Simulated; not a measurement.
Isolated molecules relaxed with PBE0-D4/def2-TZVP; ΔE leaves out vibrations. CBS: MP2 limit from def2 TZ/QZ plus the TZ coupled-cluster correction, frozen cores. DFT in def2-TZVPP. For Ge, Se outer-core shells are correlated without core-valence functions, which leaves a few kJ/mol of doubt a bond. Scalar relativity is left out up to krypton. Each species was taken in one conformer, which may not be the lowest.

Consider the formal exchange of groups at the Se–C bond: `CC(=N)C[SeH]` + `[F][Ge]([F])([F])[Cl]` → `[F][Ge]([F])([Cl])[SeH]` + `CC(=N)CF`.

| level | ΔE (kcal/mol) |
| --- | --- |
| PBE | 4.1 |
| HF/def2-SVP | 2.6 |

**Question.** What does CCSD(T)/CBS give? (Estimate.)

**Answer.** The program gave: +8.3 kcal/mol. The listed levels differ from it by -4.2, -5.7 kcal/mol.

**Question.** What do rigid-rotor, harmonic-oscillator terms from PBE0-D4/def2-TZVP frequencies (298.15 K, 1 bar) make of the CCSD(T)/CBS value? (Best estimate.)

**Answer.** The calculation gave: ΔZPE = +0.2 kcal/mol, ΔH = +8.7 kcal/mol, ΔS = 16 J/(mol·K), ΔG = +7.6 kcal/mol.

Largest T1 diagnostic among the species: 0.012.

From BLYP to BHLYP (50 % exact exchange), in def2-TZVPP and without D4, ΔE moves by +1.3 kcal/mol. In def2-TZVPP, CCSD(T) changes the Hartree–Fock value by +2.9 kcal/mol (the triples alone add +0.3 kcal/mol) and MP2 changes it by +4.8 kcal/mol. At CCSD(T), def2-SVP lies −1.1 kcal/mol from the extrapolated value and def2-TZVPP +1.4 kcal/mol.

CCSD(T)/CBS has its own doubt, a few kJ/mol and more with outer-core shells, so smaller differences from it don't rank the levels.

Wall times of runs on species here (5 to 12 atoms): PBE0-D4/def2-TZVPP single point (4 runs), 1.9 to 3.7 s each; CCSD(T)/def2-SVP single point (4 runs), 4 to 11 s each; PBE0-D4/def2-TZVP relaxation (4 runs), 14 to 39 s each; CCSD(T)/def2-TZVPP single point (4 runs), 40 s to 5.8 min each; PBE0-D4/def2-TZVP vibrational analysis (4 runs), 60 s to 3.1 min each. They ran on 2 to 4 threads of Arm Neoverse V1 or Arm Neoverse V2 (where recorded). Some hosts were shared, and the program was a development build.
